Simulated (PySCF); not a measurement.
C4H13O2Si (SMILES CO[Si](C)(C)[OH+]C), charge +1, singlet, geometry from GFN2-xTB; CCSD/STO-3G run with PySCF.

This input is right and runs as meant.

Here is a job for PySCF.
```python
from pyscf import gto, scf, cc

mol = gto.M(
    atom='''
C    -1.92925911   -1.25907693   -1.24851295
O    -0.71176620   -0.69115624   -0.80831918
Si   -0.25509968    0.32541663    0.33612561
C    -0.67182486    2.15085049    0.10822801
C    -0.15494364   -0.39030605    2.08187208
O     1.50194188    0.37773446   -0.26872542
C     2.29303448   -0.78210972   -0.55217992
H    -1.70501146   -1.86462644   -2.12530813
H    -2.35820402   -1.88700176   -0.46860548
H    -2.63845515   -0.47748127   -1.51639121
H    -1.72082946    2.33510923    0.32315598
H    -0.10582627    2.80072822    0.77014024
H    -0.49671958    2.48136616   -0.91466738
H    -1.13694046   -0.43139931    2.54604367
H     0.47237155    0.20273905    2.74247402
H     0.23398734   -1.40799559    2.08081981
H     2.05104430    1.10996727    0.03932282
H     2.76587305   -1.16432243    0.35197743
H     1.61742256   -1.52829167   -0.95968288
H     3.04923673   -0.53339660   -1.29512380
''',
    basis='sto-3g',
    charge=1,
    verbose=4,
)

mf = scf.RHF(mol)
mf.kernel()

mycc = cc.CCSD(mf)
mycc.kernel()
print('E(CCSD) = %.10f' % mycc.e_tot)
```

It converges to -590.83887 Eh.

Edit:
```diff
-H     0.47237155    0.20273905    2.74247402
```

What happens when this is run?

The line of atom 15 (H) was lost. The program stops before any SCF cycle: `RuntimeError: Electron number 65 and spin 0 are not consistent`.

Edit:
```diff
     charge=1,
+    spin=1,
 )
```

What happens when this is run?

spin was given the multiplicity 2S+1, but PySCF reads 2S. The program stops before any SCF cycle: `RuntimeError: Electron number 66 and spin 1 are not consistent`.

Edit:
```diff
 mycc = cc.CCSD(mf)
+mycc.max_cycle = 3
 mycc.kernel()
```

What happens when this is run?

mycc.max_cycle is too small. The run doesn't converge: `CCSD not converged`.

Edit:
```diff
 mf = scf.RHF(mol)
+mf.max_cycle = 2
 mf.kernel()
```

What happens when this is run?

The correlated step ran on an unconverged SCF. The run doesn't converge: `SCF not converged.`.
